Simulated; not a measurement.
The numbers below are computed, except where a source is named.
All-electron atom: Rn52+ in [Ar] 3d10 4s2 4p4. Code: a radial shooting solver on a logarithmic mesh with Libxc functionals. Model: Dirac Kohn-Sham, LB94 model potential, spin-unpolarised, spherical densities, finite nucleus; open shells fill j = l - 1/2 first; Fermi nuclear charge, rms radius 5.6915 fm.

Normalised radial functions P(r) = r R(r) (large component), r in bohr:

r,4p1/2
0.002165,0.0909
0.002442,0.1034
0.002753,0.1176
0.003104,0.1341
0.0035,0.1531
0.003914,0.1734
0.004413,0.1983
0.004976,0.2269
0.00561,0.2596
0.006326,0.2968
0.007132,0.3388
0.008042,0.3860
0.009067,0.4384
0.01022,0.4960
0.01153,0.5582
0.013,0.6240
0.01454,0.6874
0.01639,0.7549
0.01848,0.8188
0.02083,0.8745
0.02349,0.9161
0.02649,0.9369
0.02986,0.9286
0.03367,0.8827
0.03796,0.7910
0.0428,0.6466
0.04788,0.4611
0.05398,0.2093
0.06086,-0.0889
0.06862,-0.4157
0.07737,-0.7430
0.08724,-1.0333
0.09836,-1.2421
0.1109,-1.3242
0.125,-1.2418
0.141,-0.9742
0.159,-0.5283
0.1778,0.0139
0.2005,0.6608
0.226,1.2816
0.2548,1.7749
0.2873,2.0596
0.324,2.0981
0.3653,1.9067
0.4118,1.5518
0.4643,1.1278
0.5236,0.7270
0.5856,0.4293
0.6603,0.2128
0.7444,0.0902
0.8394,0.0322
0.9464,0.0094
1.067,0.0022

4p1/2: eigenvalue -3306.3 eV, 2 radial nodes at r = 0.0588, 0.177 bohr, <r> = 0.314 bohr, 90 % of the charge inside 0.451 bohr.

Time and hardware: the run behind this took 0.18 s of wall time on one thread (processor not recorded).
